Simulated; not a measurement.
A set of 12 reactions (redistribution), with CCSD(T)/CBS values in kJ/mol:

```
                                                                                                         reaction      ΔE
              `O[Si]1(O[SiH3])CO1` + `O[Si@@H](Cl)N[Si@@H](O)Cl` → `[SiH3]O[Si]1(Cl)CO1` + `O[SiH](O)N[SiH](O)Cl`     2.9
                                               `C[SiH2]BBr` + `C=[CH][AlH][CH3]` → `[CH3][AlH][SiH2]C` + `C=CBBr`   -35.3
                                        `CO[Si]OC` + `[CH3][Ga]([NH2])[Cl]` → `CO[Si]Cl` + `C[O][Ga]([CH3])[NH2]`    61.1
                                      `C[SiH2]C[S][AlH2]` + `BN([SiH3])CC` → `BN([SiH3])[SiH2]C` + `CCC[S][AlH2]`  -111.9
            `[CH3][Ta]([CH3])(=[O])[F]` + `N[CH2][GeH2][NH2]` → `[CH3][Ta]([NH2])(=[O])[F]` + `[CH3][GeH2][CH2]N`  -102.1
                          `C[N](C)[In]([NH2])[OH]` + `[NH2][Ge][Cl]` → `C[N](C)[In]([NH2])[Cl]` + `[NH2][Ge][OH]`   -47.0
`C=C[Si](N)(Cl)O[SiH3]` + `[F][In]([O][SiH3])[O][SiH3]` → `C=C[Si](N)(F)O[SiH3]` + `[SiH3][O][In]([Cl])[O][SiH3]`  -109.9
                                                                        `C[SiH2]BBr` + `BO` → `BBr` + `C[SiH2]BO`    11.7
            `[OH][GeH]([OH])[Cl]` + `[OH][Ti]([F])([Cl])[Cl]` → `[OH][GeH]([Cl])[Cl]` + `[OH][Ti]([OH])([F])[Cl]`    -9.0
                                `C=CB[SiH2][SiH3]` + `N[SiH]([SiH3])Cl` → `[SiH3]B[SiH2][SiH3]` + `C=C[SiH](N)Cl`    23.1
                                   `CO[Si](O)(O)O` + `[SiH3][O][Cd][Br]` → `CO[Si](O)(O)O[SiH3]` + `[OH][Cd][Br]`    -5.7
                                                              `C[Si](O)(F)F` + `CBOCC` → `CCO[Si](C)(F)F` + `CBO`     5.7
```

Gas-phase electronic energies from the program, PBE0-D4/def2-TZVP geometries. CCSD(T)/CBS is the MP2 limit (def2-TZVPP, def2-QZVPP) plus CCSD(T) − MP2 in def2-TZVPP, frozen cores. This one scheme is used for every species. DFT in def2-TZVPP. def2 core potentials past Kr. For Br, Cd, Ga, Ge, In, Ta, Ti outer-core shells are correlated without core-valence functions, which leaves a few kJ/mol of doubt a bond. Scalar relativity is left out up to krypton. Each species was taken in one conformer, which may not be the lowest.

Problem. Give the mean, mean absolute and largest difference (level minus CCSD(T)/CBS, kJ/mol) for: PBE-D4, ωB97X-V, ωB97M-V, B2PLYP, PBE, r2SCAN, HF/def2-TZVPP, MP2/def2-TZVPP, SCS-MP2/def2-TZVPP, CCSD(T)/def2-TZVPP, HF/def2-QZVPP, MP2/def2-QZVPP, SCS-MP2/def2-QZVPP, MP2/CBS(def2). (Best estimate.)

Solution. The program gave:
| level | mean | mean absolute | largest |
| --- | --- | --- | --- |
| PBE-D4 | 1.1 | 5.4 | 13.1 |
| ωB97X-V | -0.2 | 2.8 | -6.8 |
| ωB97M-V | -0.1 | 2.1 | -6.2 |
| B2PLYP | -0.4 | 2.1 | 6.1 |
| PBE | 1.0 | 5.3 | -12.2 |
| r2SCAN | 0.0 | 1.6 | -5.9 |
| HF/def2-TZVPP | -3.5 | 10.0 | -26.2 |
| MP2/def2-TZVPP | 0.2 | 1.5 | -4.4 |
| SCS-MP2/def2-TZVPP | -0.2 | 1.8 | -4.3 |
| CCSD(T)/def2-TZVPP | -0.6 | 1.5 | -4.1 |
| HF/def2-QZVPP | -3.3 | 9.8 | -26.0 |
| MP2/def2-QZVPP | 0.6 | 1.1 | 4.0 |
| SCS-MP2/def2-QZVPP | 0.1 | 1.3 | -3.6 |
| MP2/CBS(def2) | 0.7 | 1.2 | 3.5 |

The largest T1 diagnostic in the set is 0.024, for `[OH][Ti]([F])([Cl])[Cl]` (customary mark 0.02).

CCSD(T)/CBS is a level of theory with its own doubt, and the functionals carry their triple-zeta basis error, so these figures describe this set and don't rank the functionals.

Wall-clock times of runs on species here (4 to 15 atoms): PBE-D4/def2-TZVPP single point (47 runs), 0.75 to 17 s each on 2 to 4 threads, plus one NVIDIA H100 GPU for 12 of the runs; wB97X-V/def2-TZVPP single point (47 runs), 2.3 to 36 s each on 2 to 4 threads, plus one NVIDIA H100 GPU for 12 of the runs; wB97M-V/def2-TZVPP single point (47 runs), 2.7 to 50 s each on 2 to 4 threads, plus one NVIDIA H100 GPU for 12 of the runs; MP2/def2-QZVPP single point (44 runs), 3.6 to 62 s each on 2 to 4 threads, plus one NVIDIA H100 GPU for 13 of the runs; CCSD(T)/def2-QZVPP single point (3 runs), 8 to 42 s each on 2 threads, plus one NVIDIA H100 GPU for one of the runs; PBE0-D4/def2-TZVP vibrational analysis (29 runs), 13 s to 7.2 min each on 2 to 4 threads, plus one NVIDIA H100 GPU for 3 of the runs. They ran on various AMD EPYC, Arm Neoverse and Intel Xeon processors (where recorded). Some hosts and some GPUs were shared with other jobs. The program was a development build.
